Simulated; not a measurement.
Values are calculated unless marked as measured or tabulated.
Species: Tc2+. Configuration: [Ar] 3d10 4s1.5 4p6 4d5 4f0.5 (fractional occupations, a model configuration). Level of theory: non-relativistic Kohn-Sham, r2SCAN, spin-polarised, spherical densities, point nucleus; open shells are filled with parallel spins first (spin-orbit coupling, left out, can overturn this in heavy ions); meta-GGA in the generalised Kohn-Sham scheme; relativity is left out, which matters for an element this heavy (a radial shooting solver on a logarithmic mesh with Libxc functionals).

Local quantities along the radius. ELF = 1/(1 + alpha^2) is the electron localisation function; alpha = (tau - tau_W)/tau_unif compares the Pauli kinetic energy density with that of the uniform gas (summed over spins); 4 pi r^2 rho is in e/bohr; r v_xc is r times the local exchange-correlation potential of spin up (hartree bohr, multiplicative part alone); s = |grad rho|/(2 (3 pi^2)^(1/3) rho^(4/3)) is the reduced gradient.

r (bohr),ELF,alpha,4 pi r^2 rho,r v_xc,s
0.001362,1.000,0.01872,1.150,-0.09005,0.3789
0.001598,1.000,0.01924,1.552,-0.09975,0.3814
0.001861,1.000,0.01983,2.057,-0.1104,0.3842
0.002166,1.000,0.02054,2.715,-0.1225,0.3876
0.002542,1.000,0.02145,3.620,-0.1372,0.3917
0.00296,0.999,0.02251,4.734,-0.1531,0.3963
0.003445,0.999,0.02382,6.153,-0.1711,0.4018
0.004011,0.999,0.02543,7.944,-0.1915,0.4082
0.004707,0.999,0.02758,10.31,-0.2156,0.4162
0.00548,0.999,0.03017,13.07,-0.2413,0.4252
0.006379,0.999,0.03351,16.40,-0.2698,0.4359
0.007486,0.999,0.03813,20.54,-0.3028,0.4493
0.008715,0.998,0.04402,25.06,-0.3369,0.4644
0.01015,0.997,0.05204,30.07,-0.3738,0.4825
0.01191,0.996,0.06392,35.65,-0.4151,0.5052
0.01386,0.994,0.08026,40.95,-0.4564,0.5308
0.01614,0.989,0.1044,45.83,-0.4996,0.5611
0.01878,0.980,0.1414,49.83,-0.5445,0.5961
0.02204,0.960,0.2034,52.57,-0.5939,0.6375
0.02566,0.918,0.2995,53.42,-0.6402,0.6785
0.02988,0.828,0.4555,52.53,-0.6698,0.7143
0.03506,0.662,0.7145,50.17,-0.6392,0.7309
0.04081,0.474,1.053,47.52,-0.5714,0.7032
0.04751,0.343,1.384,45.80,-0.5884,0.6134
0.05576,0.308,1.499,46.38,-0.6923,0.4683
0.06491,0.372,1.299,49.89,-0.7061,0.3441
0.07557,0.512,0.9761,55.77,-0.8536,0.2857
0.08797,0.658,0.7203,62.15,-0.9712,0.2965
0.1032,0.748,0.5801,66.47,-1.039,0.3565
0.1202,0.758,0.5655,65.92,-1.072,0.4366
0.1399,0.681,0.6850,60.43,-1.082,0.5178
0.1642,0.494,1.012,51.79,-0.9886,0.5601
0.1911,0.327,1.435,45.04,-0.9730,0.4925
0.2225,0.304,1.512,43.10,-0.9187,0.3297
0.2611,0.451,1.103,46.45,-1.198,0.2174
0.304,0.645,0.7422,50.89,-1.377,0.2386
0.3539,0.756,0.5688,51.40,-1.440,0.3352
0.412,0.774,0.5398,45.30,-1.410,0.4725
0.4835,0.686,0.6766,33.58,-1.330,0.6507
0.5629,0.438,1.133,22.14,-0.9826,0.8042
0.6553,0.200,1.999,14.58,-0.9491,0.7519
0.769,0.215,1.910,11.89,-0.8321,0.4129
0.8952,0.496,1.009,12.25,-1.297,0.2718
1.042,0.727,0.6129,12.54,-1.433,0.3529
1.223,0.775,0.5385,11.15,-1.415,0.5159
1.424,0.729,0.6092,8.490,-1.393,0.7033
1.657,0.617,0.7879,5.570,-1.283,0.9378
1.93,0.448,1.110,3.189,-1.058,1.248
2.264,0.251,1.726,1.552,-0.7687,1.704
2.636,0.104,2.939,0.7013,-0.5574,2.301
3.069,0.026,6.176,0.2982,-0.4968,2.930
3.601,0.005,14.23,0.1366,-0.4304,2.749
4.192,0.003,17.03,0.09656,-0.4263,1.474
4.881,0.006,13.25,0.09350,-0.4337,0.9199
5.727,0.008,11.08,0.09239,-0.4484,1.128
6.668,0.008,10.86,0.07981,-0.4664,1.655
7.762,0.006,12.37,0.05624,-0.4555,2.525
9.037,0.004,16.77,0.03059,-0.4007,4.020
10.6,0.001,28.88,0.01153,-0.3043,7.027
12.35,0.000,61.79,0.003165,-0.1992,13.04
14.37,0.000,172.6,0.0005822,-0.1071,26.93

On this mesh the ELF has minima near r = 0.056, 0.22, 0.66 bohr, which separate the shells, and maxima near 0.12 (0.76), 0.41 (0.77), 1.2 (0.78).

Self-consistent cycle (total energy in hartree, residual of the potential): 1: -4200.775749, 5e+00; 2: -4203.718889, 3e+00; 3: -4204.583169, 7e-01; 4: -4204.587281, 8e-02; 5: -4204.588187, 5e-03; 6: -4204.588195, 1e-03; 7: -4204.588195, 3e-04; 8: -4204.588195, 7e-05; 9: -4204.588195, 4e-06.

The calculation behind this took 0.21 s (wall time) on one thread (processor not recorded).
